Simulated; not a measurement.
Neutral flerovium, configuration [Rn] 5f14 6d10 7s2 7p2 (a chosen configuration; the ground configuration is not known).

Calculated with a radial shooting solver on a logarithmic mesh with Libxc functionals: Dirac Kohn-Sham, PBEsol, spin-unpolarised, spherical densities, point nucleus; open shells fill j = l - 1/2 first.

Energy parts (hartree):
part                        energy
total                  -49950.0144
kinetic                 75230.9467
electron-nucleus      -142100.1745
Hartree                 17641.5988
exchange-correlation     -722.3854

Orbitals (lengths in bohr, moments of r in powers of bohr; <r^-3> diverges for s and p1/2; r(90%) holds 90 % of the orbital's charge):
orbital,occ.,eigenvalue (hartree),<r>,r(90%),<r^-3>
1s1/2,2,-7456.767,0.009363,0.0180,-
2s1/2,2,-1529.647,0.03849,0.0626,-
2p1/2,2,-1481.089,0.02983,0.0527,-
2p3/2,4,-1036.390,0.04370,0.0713,79380
3s1/2,2,-411.0854,0.1027,0.153,-
3p1/2,2,-389.9038,0.09508,0.146,-
3p3/2,4,-281.9274,0.1198,0.180,21770
3d3/2,4,-253.0440,0.1020,0.159,3950
3d5/2,6,-235.2088,0.1086,0.167,2584
4s1/2,2,-118.3933,0.2207,0.317,-
4p1/2,2,-108.4793,0.2167,0.315,-
4p3/2,4,-77.52937,0.2617,0.377,6435
4d3/2,4,-63.43016,0.2528,0.373,1147
4d5/2,6,-58.58402,0.2645,0.389,721.7
4f5/2,6,-40.10104,0.2435,0.370,197.6
4f7/2,8,-38.66688,0.2489,0.378,178.2
5s1/2,2,-31.24706,0.4354,0.613,-
5p1/2,2,-26.88203,0.4430,0.628,-
5p3/2,4,-17.89516,0.5304,0.751,1861
5d3/2,4,-11.92474,0.5586,0.804,301.5
5d5/2,6,-10.68256,0.5840,0.840,185.6
5f5/2,6,-3.60176,0.6671,1.00,38.54
5f7/2,8,-3.33117,0.6830,1.02,34.15
6s1/2,2,-5.89554,0.8807,1.24,-
6p1/2,2,-4.30953,0.9385,1.33,-
6p3/2,4,-2.35647,1.168,1.66,377.2
6d3/2,4,-0.62249,1.499,2.23,39.87
6d5/2,6,-0.46597,1.620,2.44,22.54
7s1/2,2,-0.49620,2.193,3.20,-
7p1/2,2,-0.18143,2.801,4.25,-
7p3/2,0,-0.04862,4.396,6.97,17.89

The highest occupied level is 7p1/2 at -4.937 eV. The density falls to 0.001 e/bohr^3 at r = 4.44 bohr. Summed over all electrons, <r^2> = 83.30 bohr^2, which gives a Langevin (diamagnetic) susceptibility term of -66 x 10^-6 cm^3/mol.

The calculation behind this needed 0.19 s of wall time on one thread (processor not recorded).
